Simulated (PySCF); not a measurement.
Partial charges of `C=C(C(F)(F)F)S(C)(=O)=O`

Compound: C₄H₅F₃O₂S.
Atom-mapped SMILES: `[CH2:1]=[C:2]([C:3]([F:4])([F:5])[F:6])[S:7]([CH3:8])(=[O:9])=[O:10]` (hydrogens: H11, H12 on C1; H13, H14, H15 on C8)

Cartesian coordinates in Å at the GFN2-xTB level; atoms count from 1:
```xyz
15
C4H5F3O2S angstrom
C      0.9345    1.7092   -0.3299
C      0.6518    0.4987    0.1067
C      1.6384   -0.6182    0.2083
F      2.6949   -0.4448   -0.6068
F      1.0923   -1.7945   -0.1413
F      2.1304   -0.7634    1.4388
S     -1.0106    0.1135    0.7498
C     -1.7976   -0.8207   -0.5833
O     -0.8559   -0.7182    1.9012
O     -1.6843    1.3709    0.8867
H      0.1562    2.4545   -0.3203
H      1.9117    1.9918   -0.6910
H     -1.8085   -0.1963   -1.4667
H     -2.8087   -1.0354   -0.2588
H     -1.2490   -1.7390   -0.7426
```

Density: PBE0/pcSseg-1 (PySCF); schemes: Mulliken, IAO, Hirshfeld and ESP-fitted. The structure is a single GFN2-xTB conformer in the gas phase; no vibrational or solvent corrections.

Question: Give the atomic charges in each scheme.

Answer: In e; atoms taken as equivalent share a row and are averaged (×n: the atom named and its like, n in all):

| atom | environment | Mulliken | IAO | Hirshfeld | ESP-fitted |
| --- | --- | --- | --- | --- | --- |
| C1 | terminal =CH2 carbon | +0.067 | -0.231 | -0.044 | -0.226 |
| C2 | fully substituted alkene carbon | -0.697 | -0.294 | -0.060 | -0.243 |
| C3 | CF3 carbon | +0.957 | +0.803 | +0.254 | +0.597 |
| F4/F5/F6 | fluorine of a CF3 group | -0.262 | -0.275 | -0.085 | -0.188 |
| S7 | sulfonyl sulfur | +1.030 | +2.012 | +0.514 | +1.097 |
| C8 | S-methyl carbon | -0.353 | -0.632 | -0.121 | -0.711 |
| O9/O10 | sulfonyl oxygen | -0.515 | -0.883 | -0.307 | -0.517 |
| H11 | vinylic hydrogen | +0.160 | +0.194 | +0.066 | +0.185 |
| H12 | vinylic hydrogen | +0.148 | +0.185 | +0.072 | +0.192 |
| H13/H14/H15 | methyl hydrogen | +0.168 | +0.185 | +0.062 | +0.235 |

Mean size of the charges over all atoms: IAO 0.500 e, Mulliken 0.382 e, ESP-fitted 0.370 e, Hirshfeld 0.146 e. Each set sums to the total charge, 0, to within 0.001 e. The Mulliken scheme counts on each atom the diagonal of the density matrix times the overlap matrix over that atom's basis functions. The Hirshfeld scheme weights the molecular density at each point by an atom's share of the summed free-atom densities.

Some averages cover members that differ in this geometry: H13/H14/H15, ESP-fitted +0.217 to +0.253; F4/F5/F6, ESP-fitted -0.200 to -0.171; F4/F5/F6, Mulliken -0.273 to -0.245; O9/O10, Mulliken -0.528 to -0.501 e.

Lowest charge. The schemes don't all agree: Mulliken C2 (-0.697); IAO O9/O10 (-0.883); Hirshfeld O9/O10 (-0.307); ESP-fitted C8 (-0.711).

Highest charge. All schemes agree: Mulliken S7 (+1.030); IAO S7 (+2.012); Hirshfeld S7 (+0.514); ESP-fitted S7 (+1.097).

Question: Sum the charges by element, for elements with more than one atom.

Answer: 
```json
{"element": "C", "atoms": "4", "Mulliken": "-0.026", "IAO": "-0.354", "Hirshfeld": "+0.029", "ESP-fitted": "-0.583"}
{"element": "F", "atoms": "3", "Mulliken": "-0.787", "IAO": "-0.825", "Hirshfeld": "-0.254", "ESP-fitted": "-0.563"}
{"element": "O", "atoms": "2", "Mulliken": "-1.029", "IAO": "-1.766", "Hirshfeld": "-0.615", "ESP-fitted": "-1.034"}
{"element": "H", "atoms": "5", "Mulliken": "+0.813", "IAO": "+0.934", "Hirshfeld": "+0.326", "ESP-fitted": "+1.082"}
```

Question: How many electrons does the Mulliken scheme count on F4?

Answer: Its own charge is -0.269 e, so Z − q = 9.269.

Question: How closely do the schemes follow one another over all atoms?

Answer: Correlation coefficient and root-mean-square difference: IAO with Hirshfeld 0.99, 0.500 e; IAO with ESP-fitted 0.97, 0.281 e; Hirshfeld with ESP-fitted 0.95, 0.272 e; Mulliken with ESP-fitted 0.91, 0.198 e; Mulliken with Hirshfeld 0.91, 0.312 e; Mulliken with IAO 0.91, 0.326 e.

Cost: the PBE0/pcSseg-1 NMR shielding run behind this (15 atoms in its input) took 33 s on one thread (processor not recorded).
